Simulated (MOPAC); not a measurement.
Input file for MOPAC: AM1 on CH7BO (SMILES B.CO), a point of a bond scan (R = 2.506 Å).

```
AM1 1SCF PRECISE CHARGE=0 THREADS=1
CH7BO

B     -1.28611988 1    -0.28226330 1    -0.59952061 1
H     -1.70875670 1    -0.75201130 1     0.43019519 1
H     -1.57222308 1     0.87008854 1    -0.78464485 1
H     -1.36847053 1    -1.00157758 1    -1.55995354 1
C      0.79499323 1     0.50931262 1     0.81305449 1
O      0.36802072 1    -0.21634537 1    -0.36034185 1
H     -0.23773425 1    -0.48847152 1     2.86731628 1
H      0.43840375 1     1.52556409 1     0.67830031 1
H      1.88229508 1     0.49119923 1     0.86493252 1
H      0.69924440 1    -1.12255278 1    -0.33303041 1
```

Output:

```
*******************************************************************************
 **                                                                           **
 **                              MOPAC v23.2.5                                **
 **                                                                           **
 *******************************************************************************
 ** MOPAC's Digital Object Identifier: https://doi.org/10.5281/zenodo.6511958 **
 **                                                                           **
 ** Please cite the open-source release paper for use of this MOPAC version:  **
 ** J. E. Moussa and J. J. P. Stewart (2026)                                  **
 ** MOPAC: An open-source semiempirical molecular orbital program             **
 ** J. Open Source Softw., 11(119), 8025, https://doi.org/10.21105/joss.08025 **
 *******************************************************************************

                              AM1 CALCULATION RESULTS

 *******************************************************************************
 *  AM1        - The AM1 Hamiltonian to be used
 *
 *
 *
 *                 CHARGE ON SYSTEM = 0
 *
 *
 *
 *  PRECISE    - TIGHTER CRITERIA TO BE USED
 *  1SCF       - DO 1 SCF AND THEN STOP
 *  THREADS=1  - MULTI-THREADING NOT USED
 *  T=         - A TIME OF 172800.0 SECONDS REQUESTED
 *  DUMP=N     - RESTART FILE WRITTEN EVERY 7200.0 SECONDS REQUESTED
 *******************************************************************************
AM1 1SCF PRECISE CHARGE=0 THREADS=1
 CH7BO

   ATOM   CHEMICAL          X               Y               Z
  NUMBER   SYMBOL      (ANGSTROMS)     (ANGSTROMS)     (ANGSTROMS)

     1       B         -1.28611988  *  -0.28226330  *  -0.59952061  *
     2       H         -1.70875670  *  -0.75201130  *   0.43019519  *
     3       H         -1.57222308  *   0.87008854  *  -0.78464485  *
     4       H         -1.36847053  *  -1.00157758  *  -1.55995354  *
     5       C          0.79499323  *   0.50931262  *   0.81305449  *
     6       O          0.36802072  *  -0.21634537  *  -0.36034185  *
     7       H         -0.23773425  *  -0.48847152  *   2.86731628  *
     8       H          0.43840375  *   1.52556409  *   0.67830031  *
     9       H          1.88229508  *   0.49119923  *   0.86493252  *
    10       H          0.69924440  *  -1.12255278  *  -0.33303041  *



          CARTESIAN COORDINATES

    NO.       ATOM           X           Y           Z

     1         B         -1.2861     -0.2823     -0.5995
     2         H         -1.7088     -0.7520      0.4302
     3         H         -1.5722      0.8701     -0.7846
     4         H         -1.3685     -1.0016     -1.5600
     5         C          0.7950      0.5093      0.8131
     6         O          0.3680     -0.2163     -0.3603
     7         H         -0.2377     -0.4885      2.8673
     8         H          0.4384      1.5256      0.6783
     9         H          1.8823      0.4912      0.8649
    10         H          0.6992     -1.1226     -0.3330

  H: (AM1): M.J.S. DEWAR ET AL, J. AM. CHEM. SOC. 107 3902-3909 (1985)
  B: (AM1): M.J.S. DEWAR ET AL, ORGANOMETALLICS, 7, 513-521 (1988)
  C: (AM1): M.J.S. DEWAR ET AL, J. AM. CHEM. SOC. 107 3902-3909 (1985)
  O: (AM1): M.J.S. DEWAR ET AL, J. AM. CHEM. SOC. 107 3902-3909 (1985)

           Empirical Formula: C H7 O B  =    10 atoms



      MOLECULAR POINT GROUP   :   C1


      RHF CALCULATION, NO. OF DOUBLY OCCUPIED LEVELS = 10


 -------------------------------------------------------------------------------
 AM1 1SCF PRECISE CHARGE=0 THREADS=1
 CH7BO



     1SCF WAS SPECIFIED, SO BFGS WAS NOT USED
     SCF FIELD WAS ACHIEVED


                              AM1 CALCULATION
                                                       MOPAC v23.2.5 Linux




          FINAL HEAT OF FORMATION =         96.50707 KCAL/MOL =     403.78559 KJ/MOL


          COSMO AREA              =        105.73 SQUARE ANGSTROMS
          COSMO VOLUME            =         87.24 CUBIC ANGSTROMS

          IONIZATION POTENTIAL    =          8.877508 EV
          HOMO LUMO ENERGIES (EV) =         -8.878 -2.104
          NO. OF FILLED LEVELS    =         10
          MOLECULAR WEIGHT        =         45.8757         POINT GROUP:  C1

          MOLECULAR DIMENSIONS (Angstroms)

            Atom       Atom       Distance
            H     7    H     4     4.59810
            H     9    H     2     3.54337
            H    10    H     3     2.63266


          SCF CALCULATIONS        =          1





   ATOM   CHEMICAL          X               Y               Z
  NUMBER   SYMBOL      (ANGSTROMS)     (ANGSTROMS)     (ANGSTROMS)

     1       B         -1.28611988  *  -0.28226330  *  -0.59952061  *
     2       H         -1.70875670  *  -0.75201130  *   0.43019519  *
     3       H         -1.57222308  *   0.87008854  *  -0.78464485  *
     4       H         -1.36847053  *  -1.00157758  *  -1.55995354  *
     5       C          0.79499323  *   0.50931262  *   0.81305449  *
     6       O          0.36802072  *  -0.21634537  *  -0.36034185  *
     7       H         -0.23773425  *  -0.48847152  *   2.86731628  *
     8       H          0.43840375  *   1.52556409  *   0.67830031  *
     9       H          1.88229508  *   0.49119923  *   0.86493252  *
    10       H          0.69924440  *  -1.12255278  *  -0.33303041  *

                             CARTESIAN COORDINATES

   1    B       -1.286119880    -0.282263300    -0.599520610
   2    H       -1.708756700    -0.752011300     0.430195190
   3    H       -1.572223080     0.870088540    -0.784644850
   4    H       -1.368470530    -1.001577580    -1.559953540
   5    C        0.794993230     0.509312620     0.813054490
   6    O        0.368020720    -0.216345370    -0.360341850
   7    H       -0.237734250    -0.488471520     2.867316280
   8    H        0.438403750     1.525564090     0.678300310
   9    H        1.882295080     0.491199230     0.864932520
  10    H        0.699244400    -1.122552780    -0.333030410


           Empirical Formula: C H7 O B  =    10 atoms



      MOLECULAR POINT GROUP   :   C1


                  EIGENVALUES
 -39.38935 -26.96887 -21.93724 -19.20174 -16.47906 -15.15760 -13.45457 -10.35935
 -10.28154  -8.87751  -2.10409   1.44913   3.61032   3.96922   4.12725   4.84573
   5.56946   6.70209   6.77969


              NET ATOMIC CHARGES AND DIPOLE CONTRIBUTIONS

  ATOM NO.   TYPE          CHARGE      No. of ELECS.   s-Pop       p-Pop
    1          B           0.043940        2.9561     1.21397     1.74209
    2          H          -0.128687        1.1287     1.12869
    3          H          -0.100023        1.1000     1.10002
    4          H          -0.103620        1.1036     1.10362
    5          C          -0.132090        4.1321     1.36859     2.76350
    6          O          -0.173340        6.1733     1.81513     4.35821
    7          H           0.123663        0.8763     0.87634
    8          H           0.126562        0.8734     0.87344
    9          H           0.089671        0.9103     0.91033
   10          H           0.253924        0.7461     0.74608
 DIPOLE           X         Y         Z       TOTAL
 POINT-CHG.     3.199    -0.178     2.627     4.143
 HYBRID         0.612    -0.261    -0.147     0.682
 SUM            3.811    -0.439     2.480     4.568


          ATOMIC ORBITAL ELECTRON POPULATIONS

     Atom    s        px        py        pz
    1  B   1.21397   0.30106   0.73574   0.70529
    2  H   1.12869
    3  H   1.10002
    4  H   1.10362
    5  C   1.36859   0.96808   0.95771   0.83771
    6  O   1.81513   1.59767   1.30710   1.45344
    7  H   0.87634
    8  H   0.87344
    9  H   0.91033
   10  H   0.74608

 **********************
 *                    *
 * JOB ENDED NORMALLY *
 *                    *
 **********************




 == MOPAC DONE ==
```

The run finished.

Cost: about 0.03 core-seconds (a rough figure).
